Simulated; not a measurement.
Rb2+, 35 electrons, occupied as [Ar] 3d10 4s1 4p5 4d1 (not the ground configuration).

Calculated with a radial shooting solver on a logarithmic mesh with Libxc functionals: non-relativistic Kohn-Sham, PBEsol, spin-polarised, spherical densities, point nucleus; open shells are filled with parallel spins first (spin-orbit coupling, left out, can overturn this in heavy ions); relativity is left out, which matters for an element this heavy.

Energy parts (hartree):
total: -2935.48627
kinetic: 2933.75519
electron-nucleus: -6980.26862
Hartree: 1207.70946
exchange-correlation: -96.68230

Orbitals (lengths in bohr, moments of r in powers of bohr; r(max) is where P^2 peaks; r(90%) holds 90 % of the orbital's charge):
| orbital | occ. | eigenvalue (hartree) | r(90%) | <r^4> | r(max) |
|---|---|---|---|---|---|
| 1s up | 1 | -542.3556 | 0.0735 | 0.00001324 | 0.02729 |
| 1s down | 1 | -542.3465 | 0.0735 | 0.00001324 | 0.02729 |
| 2s up | 1 | -72.25622 | 0.281 | 0.002626 | 0.1537 |
| 2s down | 1 | -72.24763 | 0.281 | 0.002625 | 0.1537 |
| 2p up | 3 | -65.70755 | 0.255 | 0.001799 | 0.1214 |
| 2p down | 3 | -65.69812 | 0.255 | 0.001799 | 0.1214 |
| 3s up | 1 | -11.44391 | 0.775 | 0.1539 | 0.4612 |
| 3s down | 1 | -11.43068 | 0.774 | 0.1532 | 0.4613 |
| 3p up | 3 | -9.08093 | 0.796 | 0.1711 | 0.4508 |
| 3p down | 3 | -9.06634 | 0.795 | 0.1698 | 0.4509 |
| 3d up | 5 | -4.81710 | 0.851 | 0.2310 | 0.3922 |
| 3d down | 5 | -4.79951 | 0.847 | 0.2259 | 0.3922 |
| 4s up | 1 | -1.95861 | 2.08 | 8.089 | 1.264 |
| 4s down | 0 | -1.85552 | 2.09 | 8.253 | 1.261 |
| 4p up | 3 | -1.37844 | 2.38 | 13.60 | 1.387 |
| 4p down | 2 | -1.27764 | 2.41 | 14.37 | 1.389 |
| 4d up | 1 | -0.56720 | 3.61 | 71.59 | 1.887 |
| 4d down | 0 | -0.49006 | 3.83 | 90.30 | 1.950 |

The highest occupied level is 4d up at -15.434 eV. The configuration is held as typed, so some empty levels lie below it. Virial ratio -V/T = 2.00059. The density falls to 0.001 e/bohr^3 at r = 3.70 bohr. The spin density at the nucleus is 36.03 e/bohr^3 (1s 0.05, 2s 0.03, 3s -0.01, 4s 35.96). Spin moment in Bohr magnetons: 3. The electron density at the nucleus is 3.5e+04 e/bohr^3.

The run behind this took 0.22 s of wall time on one thread of Arm Neoverse N1. The host was shared, so the time is rough.
